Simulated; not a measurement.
The input (input.yaml):

```yaml
crystal:
  periodic: [false, false, false]
  atoms:
    - { symbol: Ga, position_ang: [0.0, 0.0, 0.0] }
    - { symbol: H, position_ang: [0.0, 0.0, 1.92] }
    - { symbol: H, position_ang: [1.3596, 0.0, -0.785] }
    - { symbol: H, position_ang: [-1.3596, 0.0, -0.785] }
    - { symbol: "N", position_ang: [0.0932, -2.1142, 0.7032] }
    - { symbol: H, position_ang: [-0.4251, -2.8722, 0.1737] }
    - { symbol: H, position_ang: [0.6559, -2.3611, 1.5669] }
    - { symbol: H, position_ang: [0.0454, -1.0306, 1.8459] }
basis:
  gaussian: { orbitals: def2-SVP }
hamiltonian:
  xc: { name: BHLYP }
  dispersion: d4
relax:
  f_tol: 0.15
  max_steps: 25
  restrain:
    - { distance: [0, 4], at: 1.93, k: 30.0 }
    - { distance: [7, 1], at: 0.66, k: 30.0 }
    - { distance: [0, 1], at: 2.77, k: 30.0 }
    - { distance: [7, 4], at: 2.26, k: 30.0 }
output:
  orbitals: {}
```

Launched with:

```bash
$ dft run input.yaml --threads 1 --pin off --max-ram 2048MiB --backend cpu --events-out ev --progress --plain --runs-dir out
```

Hardware: 1 thread of Arm Neoverse V1, on a shared host.

Question: Roughly how long does this run take, and how much memory?

Answer: 29 s, with a peak of 0.14 GiB, for 10 ionic steps.
